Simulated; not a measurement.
System: C3H3, charge 1, singlet. This is the propargyl cation, whose ground state is a singlet. C3H3+ (parent SMILES C#C[CH2], singlet).
B3LYP-D3(BJ)/def2-TZVP minimum from the program:
```xyz
6

C      1.3051    -0.1903     0.1600
C      0.1029    -0.0150     0.0126
C     -1.2145     0.1771    -0.1489
H      2.3600    -0.3441     0.2893
H     -1.5876     1.0465    -0.6881
H     -1.9337    -0.5331     0.2564
```
Charge +1, spin multiplicity 1.

Total energies in cc-pVTZ, 14 correlated electrons, 3 frozen orbitals. Open shells are spin-unrestricted; no spin-orbit coupling. Correlated methods leave the cores frozen. No relativity. The restricted determinant of C3H3+ (parent SMILES C#C[CH2], singlet) is unstable towards broken spin symmetry in at least one set run. The state is the lowest restricted solution found.

```
method    program  energy (Eh)  minus CCSDT(Q) (mEh)
--------  -------  -----------  --------------------
HF        unnamed   -114.99006                476.63
MP2       unnamed   -115.41637                 50.32
CCSD      unnamed   -115.43942                 27.26
CCSD(T)   unnamed   -115.46410                  2.59
CCSDT(Q)  unnamed   -115.46668                  0.00
```

Rough core times of the program's runs on a shared machine: CCSD(T) under 20 s, CCSDT(Q) 20 min.
